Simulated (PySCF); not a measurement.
## TDDFT excited states: C12H11N

Species: C₁₂H₁₁N.
Atom-mapped SMILES: `[cH:1]1[cH:2][cH:3][c:4]([CH2:5][c:6]2[cH:7][cH:8][cH:9][n:10][cH:11]2)[cH:12][cH:13]1` (hydrogens: H14 on C1; H15 on C2; H16 on C3; H17, H18 on C5; H19 on C7; H20 on C8; H21 on C9; H22 on C11; H23 on C12; H24 on C13)

Geometry (PBE0-D3(BJ)/def2-SVP, Å), atoms numbered from 1 in this order:
```xyz
24
C12H11N angstrom
C     -3.3283   -0.0278   -0.7581
C     -2.8102   -1.3058   -0.9502
C     -1.5906   -1.6601   -0.3719
C     -0.8735   -0.7461    0.4046
C      0.4558   -1.1150    1.0173
C      1.6000   -0.3000    0.4718
C      1.9107   -0.2933   -0.8916
C      2.9729    0.4806   -1.3431
C      3.6904    1.2344   -0.4123
N      3.4060    1.2465    0.8852
C      2.3898    0.4982    1.3054
C     -1.4028    0.5377    0.5876
C     -2.6196    0.8939    0.0144
H     -4.2830    0.2527   -1.2094
H     -3.3569   -2.0347   -1.5534
H     -1.1903   -2.6669   -0.5225
H      0.6492   -2.1857    0.8431
H      0.4135   -0.9806    2.1103
H      1.3139   -0.8855   -1.5915
H      3.2428    0.5062   -2.4010
H      4.5318    1.8580   -0.7366
H      2.1769    0.5251    2.3822
H     -0.8468    1.2675    1.1829
H     -3.0188    1.8991    0.1695
```

Computed with TDDFT wB97X-D/def2-SVPD, vertical, gas phase, core orbitals frozen in the response in PySCF.

Problem. What does the calculation give for the low-lying excited states?

Solution. 

```json
{"state": "S1", "E (eV)": "4.97", "ν̃ (cm⁻¹)": "40090", "f": "0.0043", "|μ| (D)": "0.48", "main configurations (H = HOMO, L = LUMO)": "H-2→L (55%), H-3→L (22%), H-1→L (14%)"}
{"state": "S2", "E (eV)": "5.38", "ν̃ (cm⁻¹)": "43410", "f": "0.0020", "|μ| (D)": "0.32", "main configurations (H = HOMO, L = LUMO)": "H-2→L+1 (26%), H→L+1 (19%), H-1→L+2 (12%)"}
{"state": "S3", "E (eV)": "5.41", "ν̃ (cm⁻¹)": "43640", "f": "0.0013", "|μ| (D)": "0.25", "main configurations (H = HOMO, L = LUMO)": "H-2→L+3 (20%), H-3→L+1 (18%), H-1→L+1 (15%)"}
{"state": "S4", "E (eV)": "5.45", "ν̃ (cm⁻¹)": "43940", "f": "0.053", "|μ| (D)": "1.60", "main configurations (H = HOMO, L = LUMO)": "H-3→L (27%), H→L (26%), H-4→L+1 (12%)"}
{"state": "S5", "E (eV)": "6.03", "ν̃ (cm⁻¹)": "48600", "f": "0.092", "|μ| (D)": "2.00", "main configurations (H = HOMO, L = LUMO)": "H→L+2 (31%), H→L+1 (28%), H-1→L+3 (8%)"}
{"state": "S6", "E (eV)": "6.23", "ν̃ (cm⁻¹)": "50250", "f": "0.065", "|μ| (D)": "1.66", "main configurations (H = HOMO, L = LUMO)": "H-4→L (18%), H→L (16%), H-1→L+1 (12%)"}
{"state": "S7", "E (eV)": "6.61", "ν̃ (cm⁻¹)": "53290", "f": "0.155", "|μ| (D)": "2.49", "main configurations (H = HOMO, L = LUMO)": "H→L (44%), H-3→L (23%)"}
{"state": "S8", "E (eV)": "6.82", "ν̃ (cm⁻¹)": "54990", "f": "0.708", "|μ| (D)": "5.23", "main configurations (H = HOMO, L = LUMO)": "H→L+1 (27%), H-1→L+2 (23%), H-4→L (13%)"}
{"state": "S9", "E (eV)": "6.87", "ν̃ (cm⁻¹)": "55390", "f": "0.284", "|μ| (D)": "3.30", "main configurations (H = HOMO, L = LUMO)": "H→L+2 (36%), H-1→L+1 (31%), H-1→L+3 (11%)"}
{"state": "S10", "E (eV)": "7.05", "ν̃ (cm⁻¹)": "56880", "f": "0.0053", "|μ| (D)": "0.45", "main configurations (H = HOMO, L = LUMO)": "H-1→L (62%), H-2→L (24%)"}
```

Triplets (Tamm–Dancoff): T1 4.15 eV, H→L+2 (29%), H-3→L+2 (11%), H→L+1 (10%); T2 4.28 eV, H-4→L (25%), H-3→L+1 (15%), H→L+1 (11%); T3 4.32 eV, H-2→L (55%), H-3→L (21%), H-1→L (14%); T4 4.53 eV, H-3→L (37%), H→L (23%), H-1→L (13%).

The lowest singlet comes at 249 nm (480 kJ/mol) in the ultraviolet; it is very weak; its leading configuration is HOMO-2→LUMO (55%). The strongest level in the table is S8 at 6.82 eV (182 nm, f = 0.708). Löwdin shares by element: HOMO carbon 54% or more (atoms not listed hold the other 46%); LUMO carbon 46% or more, nitrogen 21% (atoms not listed hold the other 33%). The oscillator strengths of these states sum to 1.369; summed over the whole spectrum of an exact calculation they would give the number of electrons, 90 (Thomas–Reiche–Kuhn). Of the 10 states listed, 6 reach f = 0.01 and none stays under 0.0005. Orbital energies (eV): HOMO-3 -9.36, HOMO-2 -9.27, HOMO-1 -9.19, HOMO -8.85, LUMO 0.85, LUMO+1 1.09, LUMO+2 1.26. No computed singlet lies in the visible range (380 to 750 nm); the lowest, at 249 nm, stands 1.71 eV above its violet end (3.26 eV). Only the lowest 10 singlets were computed, as vertical energies without vibronic structure.

Hardware: an Intel Xeon Platinum 8259CL at 2.50 GHz with 2 threads, shared host with 96 logical CPUs at a one-minute load of 56. Cost: 2.5 min wall, 5.4 min CPU, 2.1 GiB resident at most.

One conformer stands for the species.
